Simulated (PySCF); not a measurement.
**Question.** Write Cartesian coordinates for `[O+]#[C-]->[Tc](<-[C-]#[O+])(<-[C-]#[O+])(<-[C-]#[O+])(<-[C-]#[O+])[Si](F)(F)F` (Tc(SiF3)(CO)5) as optimised with PBE0-D3(BJ)/def2-SVP. (Singlet state.)

**Answer.** 
```xyz
15
C5F3O5SiTc angstrom
Tc    -0.0166   -0.0085   -0.5526
Si     0.0625   -0.0106    1.9121
F     -0.8566    1.1416    2.5886
F      1.5393    0.2292    2.5374
F     -0.4435   -1.3880    2.6021
C     -0.0883    0.0056   -2.5361
O     -0.1275    0.0150   -3.6746
C      1.9711   -0.0463   -0.4857
O      3.1058   -0.0673   -0.4237
C     -1.9908    0.0341   -0.3315
O     -3.1178    0.0606   -0.1809
C      0.0208    1.9722   -0.3935
O      0.0378    3.1033   -0.2784
C     -0.0540   -1.9925   -0.4197
O     -0.0747   -3.1246   -0.3196
```

Orientation and origin are arbitrary. Atoms count from 1 in this order. Tc1 (technetium bonded to 5 C and Si) is distorted octahedral (the three widest angles are 179.6°, 171.7° and 171.6°, the others run from 85.4° to 94.3°). All 3 F–Si bonds measure 1.622 Å. All 5 C–O bonds measure 1.137 to 1.139 Å. Si2 (silicon bonded to 3 F and Tc) is distorted tetrahedral (angles from 104.2° to 114.6°).

Bonds between heavy atoms (Å): Tc1–Si2 2.466, Tc1–C6 1.985, Tc1–C8 1.989, Tc1–C10 1.987, Tc1–C12 1.987, Tc1–C14 1.989, Si2–F3 1.622, Si2–F4 1.622, Si2–F5 1.622, C6–O7 1.139, C8–O9 1.137, C10–O11 1.137, C12–O13 1.137, C14–O15 1.137.

Computed with PBE0-D3(BJ)/def2-SVP geometry optimisation, gas phase, def2 core potentials past Kr in PySCF.

Point group: near Cs, missed by 0.22 Å at most; the miss may be what the optimiser left on a soft mode. No frequency check.

The PBE0-D3(BJ)/def2-SVP geometry optimisation behind this (15 atoms in its input) took 4.3 min on 2 threads of Intel Xeon 6975P-C, with a peak memory of 1.5 GiB. The host was shared with other jobs, which can slow a run.
